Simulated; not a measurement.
Computed with an electronic-structure code on PBE0-D4/def2-TZVP structures; ΔE is electronic, products minus reactants. CCSD(T)/CBS adds triple-zeta CCSD(T) − MP2 to the extrapolated MP2 energy (def2 sets, frozen cores). DFT in def2-TZVPP. For Se outer-core shells are correlated without core-valence functions, which leaves a few kJ/mol of doubt a bond. Scalar relativity is left out up to krypton. Each species was taken in one conformer, which may not be the lowest.

Consider the cleavage of the B–Si bond: `CB[SiH](O)[SiH3]` + `OC=[Se]` → `CBOC=[Se]` + `O[SiH2][SiH3]`.

CCSD(T)/CBS gives -145.2 kJ/mol.

(1) Another level gave -146.7 kJ/mol. Which?
A. CCSD/def2-TZVPP
B. PBE0-D4/def2-TZVPP
C. MP2/def2-TZVPP
D. r2SCAN/def2-TZVPP

Largest T1 diagnostic among the species: 0.017.

Answers

(1) A. CCSD/def2-TZVPP -146.7, r2SCAN -136.8, PBE0-D4 -131.0, MP2/def2-TZVPP -150.7 kJ/mol.

In def2-TZVPP, CCSD(T) changes the Hartree–Fock value by +14.0 kJ/mol (the triples alone add +0.8 kJ/mol) and MP2 changes it by +9.2 kJ/mol. From PBE to PBE0 (25 % exact exchange), in def2-TZVPP and without D4, ΔE moves by −6.1 kJ/mol.

CCSD(T)/CBS has its own doubt, a few kJ/mol and more with outer-core shells, so smaller differences from it don't rank the levels.

Wall-clock times of runs on species here (5 to 14 atoms): PBE0-D4/def2-TZVPP single point (4 runs), 1.6 to 3.8 s each on 2 to 4 threads; CCSD(T)/def2-TZVPP single point (4 runs), 2.4 s to 13 min each on 2 to 4 threads, plus one NVIDIA H100 GPU for one of the runs. They ran on various AMD EPYC, Arm Neoverse and Intel Xeon processors. The hosts and some GPUs were shared, and the program was a development build.
